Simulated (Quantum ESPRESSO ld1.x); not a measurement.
Fm65+, 35 electrons, occupied as [Ar] 3d10 4s2 4p5. All-electron calculation, Dirac Kohn-Sham, PBEsol, spin-unpolarised, spherical densities, point nucleus; open shells are shared between the two j in proportion to 2j + 1. Program: ld1.x of Quantum ESPRESSO 7.5.

Radial electron density D(r) = 4 pi r^2 rho(r):

r (bohr)  D(r) (e/bohr)
0.00129           50.16
0.00164           64.85
0.002085          82.25
0.002629          101.2
0.003342          121.6
0.004215          140.3
0.005358          155.4
0.006757          163.1
0.00859           162.0
0.01092           153.3
0.01377           143.6
0.01751           142.2
0.02208           155.6
0.02807           179.7
0.03568           194.2
0.045             182.3
0.0572            154.6
0.07214           147.7
0.09171           169.8
0.1166            171.1
0.147             121.7
0.1869            67.39
0.2357            48.96
0.2996            34.15
0.3779            12.93
0.4804            1.933
0.6107          0.09619
0.7701         0.001471

D(r) has 3 maxima, at r = 0.00738, 0.0363, 0.105 bohr, and minima at 0.0160, 0.0671 bohr, inside which lie 2.13, 10.76 electrons.

Timing: the run behind this needed 0.6 s of wall time on one thread (processor not recorded).
